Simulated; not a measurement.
Born–Oppenheimer molecular dynamics of H9NO2Si (13 atoms, charge 0, multiplicity 1). It starts from a rough guess of a transition structure, not a stationary point.

Theory: UKS BLYP-D4/STO-3G.

```yaml
ensemble: NVE (velocity Verlet)
time_step: 0.5 fs
steps_asked: 150
starting_velocities_drawn_for: 100 K
seed: 965851
```

Frames 2.5 fs apart, positions in Å.

Velocities at 35.0 fs (Å/ps):

```
Si -6.98 -2.06 -5.25
H 28.81 -61.76 14.14
H -20.66 -32.79 -12.33
H -0.38 -12.76 -15.37
O 2.79 8.87 10.44
H -35.30 -4.34 -16.48
O 3.86 7.11 -3.67
H 31.87 -64.53 19.36
N 9.64 -4.62 6.21
H -15.62 65.20 20.44
H 9.61 -19.89 -37.74
H -15.07 -3.57 5.11
H -28.30 2.53 -24.49
```

```xyz
13
Properties=species:S:1:pos:R:3 time_fs=35.0 energy_less_start_eV=-1.496 T=1147
Si -1.259 0.043 -0.855
H 0.317 -2.440 0.556
H -2.326 0.783 -1.520
H -1.629 -0.414 0.493
O -0.746 -1.122 -1.863
H 0.885 0.568 0.530
O -0.032 1.164 -0.405
H 0.659 -1.792 0.832
N 1.495 0.043 1.272
H -0.392 -1.928 -1.264
H -0.568 1.971 0.148
H 2.480 0.191 0.741
H 1.572 0.781 2.082
13
Properties=species:S:1:pos:R:3 time_fs=37.5 energy_less_start_eV=-1.331 T=1032
Si -1.279 0.040 -0.865
H 0.402 -2.572 0.602
H -2.378 0.704 -1.552
H -1.648 -0.455 0.452
O -0.737 -1.104 -1.840
H 0.803 0.549 0.512
O -0.023 1.185 -0.415
H 0.732 -1.969 0.875
N 1.520 0.031 1.285
H -0.421 -1.770 -1.213
H -0.525 1.889 0.032
H 2.425 0.181 0.783
H 1.512 0.785 2.015
13
Properties=species:S:1:pos:R:3 time_fs=40.0 energy_less_start_eV=-1.451 T=1112
Si -1.302 0.043 -0.870
H 0.485 -2.712 0.644
H -2.429 0.642 -1.582
H -1.697 -0.510 0.417
O -0.726 -1.090 -1.831
H 0.794 0.478 0.570
O -0.010 1.203 -0.434
H 0.817 -2.120 0.928
N 1.536 0.015 1.293
H -0.377 -1.737 -1.097
H -0.555 1.925 -0.008
H 2.438 0.195 0.821
H 1.486 0.821 1.989
13
Properties=species:S:1:pos:R:3 time_fs=42.5 energy_less_start_eV=-1.160 T=914
Si -1.329 0.053 -0.870
H 0.565 -2.864 0.685
H -2.472 0.604 -1.604
H -1.770 -0.564 0.394
O -0.708 -1.089 -1.829
H 0.840 0.382 0.636
O 0.001 1.215 -0.459
H 0.909 -2.246 0.989
N 1.541 -0.003 1.303
H -0.300 -1.741 -1.023
H -0.628 2.046 0.008
H 2.525 0.239 0.823
H 1.496 0.861 1.998
13
Properties=species:S:1:pos:R:3 time_fs=45.0 energy_less_start_eV=-1.548 T=1182
Si -1.359 0.070 -0.864
H 0.668 -2.978 0.745
H -2.503 0.592 -1.617
H -1.852 -0.599 0.371
O -0.680 -1.103 -1.827
H 0.838 0.338 0.593
O 0.003 1.234 -0.482
H 0.982 -2.398 1.032
N 1.555 -0.020 1.320
H -0.247 -1.690 -1.083
H -0.604 2.055 -0.034
H 2.532 0.271 0.841
H 1.525 0.844 1.994
13
Properties=species:S:1:pos:R:3 time_fs=47.5 energy_less_start_eV=-1.385 T=1071
Si -1.389 0.089 -0.856
H 0.758 -3.120 0.793
H -2.519 0.604 -1.623
H -1.929 -0.600 0.341
O -0.650 -1.123 -1.827
H 0.831 0.339 0.509
O -0.005 1.254 -0.504
H 1.069 -2.513 1.089
N 1.577 -0.036 1.341
H -0.171 -1.659 -1.170
H -0.504 1.987 -0.110
H 2.461 0.273 0.870
H 1.544 0.796 1.990
13
Properties=species:S:1:pos:R:3 time_fs=50.0 energy_less_start_eV=-1.564 T=1192
Si -1.418 0.107 -0.847
H 0.854 -3.255 0.847
H -2.523 0.643 -1.631
H -1.996 -0.566 0.316
O -0.624 -1.137 -1.834
H 0.893 0.343 0.515
O -0.015 1.262 -0.533
H 1.153 -2.625 1.141
N 1.591 -0.053 1.355
H -0.017 -1.712 -1.164
H -0.475 2.063 -0.097
H 2.457 0.269 0.854
H 1.533 0.781 2.030
13
Properties=species:S:1:pos:R:3 time_fs=52.5 energy_less_start_eV=-1.111 T=879
Si -1.442 0.123 -0.840
H 0.963 -3.364 0.913
H -2.517 0.699 -1.646
H -2.058 -0.507 0.316
O -0.599 -1.150 -1.839
H 0.977 0.346 0.600
O -0.028 1.263 -0.563
H 1.222 -2.757 1.180
N 1.598 -0.070 1.364
H 0.096 -1.719 -1.170
H -0.475 2.191 -0.045
H 2.534 0.262 0.821
H 1.507 0.775 2.084
13
Properties=species:S:1:pos:R:3 time_fs=55.0 energy_less_start_eV=-1.258 T=979
Si -1.461 0.137 -0.835
H 1.058 -3.509 0.965
H -2.501 0.760 -1.667
H -2.118 -0.435 0.347
O -0.573 -1.162 -1.839
H 0.978 0.380 0.642
O -0.048 1.268 -0.589
H 1.306 -2.846 1.234
N 1.612 -0.083 1.371
H 0.110 -1.631 -1.225
H -0.422 2.170 -0.069
H 2.570 0.226 0.860
H 1.501 0.726 2.105
13
Properties=species:S:1:pos:R:3 time_fs=57.5 energy_less_start_eV=-1.049 T=834
Si -1.473 0.147 -0.833
H 1.165 -3.623 1.030
H -2.471 0.811 -1.689
H -2.167 -0.351 0.393
O -0.554 -1.167 -1.837
H 0.918 0.429 0.622
O -0.073 1.273 -0.610
H 1.379 -2.960 1.275
N 1.631 -0.092 1.378
H 0.132 -1.530 -1.221
H -0.357 2.059 -0.136
H 2.552 0.173 0.964
H 1.531 0.652 2.120
13
Properties=species:S:1:pos:R:3 time_fs=60.0 energy_less_start_eV=-1.187 T=928
Si -1.480 0.156 -0.833
H 1.274 -3.734 1.097
H -2.433 0.844 -1.709
H -2.192 -0.252 0.424
O -0.548 -1.161 -1.837
H 0.913 0.437 0.620
O -0.095 1.264 -0.634
H 1.448 -3.072 1.313
N 1.637 -0.102 1.379
H 0.226 -1.456 -1.115
H -0.376 2.099 -0.105
H 2.598 0.146 1.043
H 1.581 0.604 2.183
13
Properties=species:S:1:pos:R:3 time_fs=62.5 energy_less_start_eV=-0.913 T=740
Si -1.483 0.162 -0.837
H 1.376 -3.872 1.155
H -2.400 0.859 -1.730
H -2.190 -0.146 0.431
O -0.544 -1.149 -1.827
H 0.998 0.412 0.658
O -0.116 1.249 -0.658
H 1.525 -3.153 1.361
N 1.633 -0.110 1.376
H 0.251 -1.354 -1.053
H -0.437 2.168 -0.048
H 2.691 0.144 1.070
H 1.622 0.561 2.263
```

Of the whole run (75 fs, mean temperature of the second half 947 K): The conserved energy stayed within 1.1 meV per atom of its start (net change -0.76 meV per atom), so the integration is sound. The system heated up, since it started high on the potential surface and ran downhill. A run of 0.075 ps of so small a system gives no equilibrium averages. The orbitals stay closed-shell, which can raise the energy where a bond breaks towards radicals; this wasn't checked here. Limits of this set-up: minimal basis.

Run time: 3.4 min on 1 thread of AMD EPYC 9R45 96-Core Processor (Zen 5), on a shared host, peak memory 0.14 GiB.
